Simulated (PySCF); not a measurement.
Members of one series of related molecules.

All values: CAM-B3LYP/def2-SVPD (PySCF) at PBE0-D3(BJ)/def2-SVP geometries, gas phase, one conformer each. Core orbitals are frozen in the response; Δα² is half the sum of the squared differences of the principal polarisabilities.

Task: Rank by HOMO–LUMO gap, highest first.
A. `COCC([SiH3])[SiH3]`
B. `CC(C)(C)C([SiH3])[SiH3]`
C. `[SiH3]CC([SiH3])[SiH3]`
D. `NCC([SiH3])[SiH3]`

Result: B (10.48 eV), A (10.25 eV), C (10.11 eV), D (9.64 eV).

Task: Rank by vertical ionisation energy (ΔSCF), lowest first.
A. `[SiH3]C([SiH3])C1CCC1`
B. `NCC([SiH3])[SiH3]`
C. `FC(F)OC([SiH3])[SiH3]`
D. `CC(C)(C)C([SiH3])[SiH3]`

Result: B (9.51 eV), A (9.82 eV), D (9.95 eV), C (10.37 eV).

Task: Rank by polarisability anisotropy Δα, lowest first.
A. `CC(C)(C)C([SiH3])[SiH3]`
B. `[CH3:1][O:2][CH2:3][CH:4]([SiH3:5])[SiH3:6]` with C1–O2–C3–C4 176°, O2–C3–C4–Si5 -46°
C. `[F:1][CH:2]([F:3])[O:4][CH:5]([SiH3:6])[SiH3:7]` with F1–C2–O4–C5 -73°, C2–O4–C5–Si6 -169°
D. `[SiH3:1][CH2:2][CH:3]([SiH3:4])[SiH3:5]` with Si1–C2–C3–Si4 68°

Result: C (2.58 Å³), A (2.81 Å³), B (3.36 Å³), D (3.91 Å³).

All values together:

```json
{"SMILES": "[SiH3]C([SiH3])C1CCC1", "formula": "C5H14Si2", "μ (D)": "1.02", "HOMO (eV)": "-9.29", "LUMO (eV)": "1.13", "α (Å³)": "16.66", "Δα (Å³)": "3.91", "electrons": "72", "α per electron (Å³)": "0.231", "ΔSCF removal energy (eV)": "9.82"}
{"SMILES": "[SiH3]CC([SiH3])[SiH3]", "formula": "C2H12Si3", "μ (D)": "0.48", "HOMO (eV)": "-9.26", "LUMO (eV)": "0.85", "α (Å³)": "16.07", "Δα (Å³)": "3.91", "electrons": "66", "α per electron (Å³)": "0.243", "ΔSCF removal energy (eV)": "9.83"}
{"SMILES": "COCC([SiH3])[SiH3]", "formula": "C3H12OSi2", "μ (D)": "1.68", "HOMO (eV)": "-9.18", "LUMO (eV)": "1.07", "α (Å³)": "14.57", "Δα (Å³)": "3.36", "electrons": "66", "α per electron (Å³)": "0.221", "ΔSCF removal energy (eV)": "9.94"}
{"SMILES": "NCC([SiH3])[SiH3]", "formula": "C2H11NSi2", "μ (D)": "1.18", "HOMO (eV)": "-8.59", "LUMO (eV)": "1.05", "α (Å³)": "13.31", "Δα (Å³)": "2.76", "electrons": "58", "α per electron (Å³)": "0.229", "ΔSCF removal energy (eV)": "9.51"}
{"SMILES": "FC(F)OC([SiH3])[SiH3]", "formula": "C2H8F2OSi2", "μ (D)": "2.56", "HOMO (eV)": "-9.71", "LUMO (eV)": "0.85", "α (Å³)": "12.83", "Δα (Å³)": "2.58", "electrons": "74", "α per electron (Å³)": "0.173", "ΔSCF removal energy (eV)": "10.37"}
{"SMILES": "CC(C)(C)C([SiH3])[SiH3]", "formula": "C5H16Si2", "μ (D)": "1.21", "HOMO (eV)": "-9.43", "LUMO (eV)": "1.05", "α (Å³)": "17.12", "Δα (Å³)": "2.81", "electrons": "74", "α per electron (Å³)": "0.231", "ΔSCF removal energy (eV)": "9.95"}
```

Conformers: `[SiH3:1][CH:2]([SiH3:3])[CH:4]1[CH2:5][CH2:6][CH2:7]1` with Si1–C2–C4–C5 170°, C2–C4–C5–C6 -143°, C4–C5–C6–C7 20°, C5–C6–C7–C4 -20°, C2–C4–C7–C6 143°; `[SiH3:1][CH2:2][CH:3]([SiH3:4])[SiH3:5]` with Si1–C2–C3–Si4 68°; `[CH3:1][O:2][CH2:3][CH:4]([SiH3:5])[SiH3:6]` with C1–O2–C3–C4 176°, O2–C3–C4–Si5 -46°; `[NH2:1][CH2:2][CH:3]([SiH3:4])[SiH3:5]` with H–N1–C2–C3 -69° and 174°, N1–C2–C3–Si4 -168°; `[F:1][CH:2]([F:3])[O:4][CH:5]([SiH3:6])[SiH3:7]` with F1–C2–O4–C5 -73°, C2–O4–C5–Si6 -169°.

Task: By how much does the ΔSCF value exceed −ε(HOMO) over the species that have both?

Result: By 0.52 to 0.93 eV, 0.66 eV on average, over 6 species.

Run times: 6 timed runs behind this (TDDFT CAM-B3LYP/def2-SVPD; inputs of 15 to 23 atoms) needed 1.8 to 15 min of wall time each (median 3.5 min), on one thread of various Arm Neoverse and Intel Xeon processors (where recorded). Some hosts were shared with other jobs.
